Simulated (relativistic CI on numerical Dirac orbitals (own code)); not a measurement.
## Sensitivity of the levels of Fr⁵⁰⁺ to α and to the nuclear radius

These numbers are calculated, not measured: Dirac-Coulomb-Breit CI, separate exchange-only KLI orbitals for each configuration, derivatives by finite differences, unscaled Slater integrals, QED left out (own radial code, finite nucleus).

Configurations in the expansion (outside the closed core [Ar] 3d10): 4s2 4p6 4d, 4s2 4p6 4f, 4s2 4p5 4d2, 4s2 4p5 4d 4f, 4s 4p6 4d2, 4s 4p6 4d 4f. Double excitations out of closed p, d and f shells are left out; levels of such configurations are missing from the list, as are those of other unlisted configurations, and high levels can miss mixing partners.

With x = (α/α₀)² − 1 an excitation energy changes as ω = ω₀ + qx; K = 2q/ω₀ is the relative enhancement. Terms are leading LS components, so labels can repeat. The field-shift factor is F = δν/δ⟨r²⟩ for the transition from the lowest level.

Lowest level 4s2 4p6 4d 2D_3/2.

| Level | ω₀ (cm⁻¹) | q (cm⁻¹) | F (GHz/fm²) |
| --- | --- | --- | --- |
| 4s2 4p6 4d 2D_5/2 | 365847 | 376200 | 20.3 |
| 4s2 4p5 4d2 4D°_3/2 | 1623025 | 100800 | 31.4 |
| 4s2 4p5 4d2 4D°_1/2 | 1634959 | 120000 | 33.5 |
| 4s2 4p5 4d2 4F°_5/2 | 1660315 | 106000 | 31 |
| 4s2 4p5 4d2 2G°_7/2 | 1674219 | 98660 | 28.5 |
| 4s2 4p5 4d2 2P°_3/2 | 1760853 | 114200 | 32.2 |
| 4s2 4p5 4d2 4D°_5/2 | 1958193 | 472000 | 50.2 |
| 4s2 4p5 4d2 4G°_9/2 | 1989039 | 472400 | 47 |
| 4s2 4p5 4d2 4F°_7/2 | 1996808 | 478100 | 49.6 |
| 4s2 4p5 4d2 4D°_3/2 | 2018898 | 480700 | 52 |
| 4s2 4p5 4d2 4P°_5/2 | 2023570 | 478300 | 51.1 |
| 4s2 4p5 4d2 2H°_11/2 | 2035357 | 475100 | 47.1 |
| 4s2 4p5 4d2 2G°_7/2 | 2042963 | 472300 | 51.1 |

At this charge energies of transitions that change n are usually good to better than 1 %, and those within a shell (Δn = 0) to a few per cent.

Task: Which transition from the lowest level has the largest |K|?

Result: 4s2 4p6 4d 2D_5/2 at 365847 cm⁻¹, K = 2.06.
